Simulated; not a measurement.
Consider the ligand exchange at the Si–N bond: `CN(C)[Si]Br` + NH₃ → `N[Si]Br` + dimethylamine.

Isolated molecules relaxed with PBE0-D4/def2-TZVP; ΔE leaves out vibrations. CBS: MP2 limit from def2 TZ/QZ plus the TZ coupled-cluster correction, frozen cores. This one scheme is used for every species. Functionals use def2-TZVPP. B3LYP here is the variant with VWN-RPA as its local correlation; programs differ in this. HSE06 is defined as in plane-wave codes. For Br outer-core shells are correlated without core-valence functions, which leaves a few kJ/mol of doubt a bond. Scalar relativity is left out up to krypton. One conformer a species, not always the lowest.

| level | ΔE (kJ/mol) | difference from CCSD(T)/CBS |
| --- | --- | --- |
| r2SCAN0-D4 | 8.2 | -5.6 |
| HSE06-D4 | 10.5 | -3.3 |
| B3LYP | 0.2 | -13.6 |
| CAM-B3LYP | -0.1 | -13.9 |
| RPA@PBE/def2-TZVPP | 12.8 | -1.0 |
| CCSD(T)/def2-SVP | 9.6 | -4.2 |
| CCSD/def2-TZVPP | 8.6 | -5.2 |
| CCSD(T)/def2-TZVPP | 13.7 | -0.1 |
| SCS-MP2/def2-QZVPP | 13.0 | -0.8 |
| CCSD/CBS(def2) | 8.7 | -5.1 |
| CCSD(T)/CBS | 13.8 | 0 |

Largest T1 diagnostic among the species: 0.012.

The D4 term adds +10.3 kJ/mol with B3LYP and +5.8 kJ/mol with PBE0; it sums over pairs of atoms, weighted by their polarisabilities, and B3LYP, whose exchange is more repulsive, gets the larger term. From BLYP to BHLYP (50 % exact exchange), in def2-TZVPP and without D4, ΔE moves by −3.6 kJ/mol. At CCSD(T), def2-SVP lies −4.2 kJ/mol from the extrapolated value and def2-TZVPP −0.1 kJ/mol.

CCSD(T)/CBS has its own doubt, a few kJ/mol and more with outer-core shells, so smaller differences from it don't rank the levels.

Wall times of runs on species here (4 to 11 atoms): CCSD(T)/def2-SVP single point (4 runs), 0.51 to 9.5 s each; r2SCAN0-D4/def2-TZVPP single point (4 runs), 0.86 to 6 s each; MP2/def2-QZVPP single point (3 runs), 6 to 30 s each; PBE0-D4/def2-TZVP vibrational analysis (4 runs), 7.5 s to 3.2 min each. They ran on 2 to 4 threads of various AMD EPYC and Arm Neoverse processors (where recorded). Some hosts were shared, and the program was a development build.
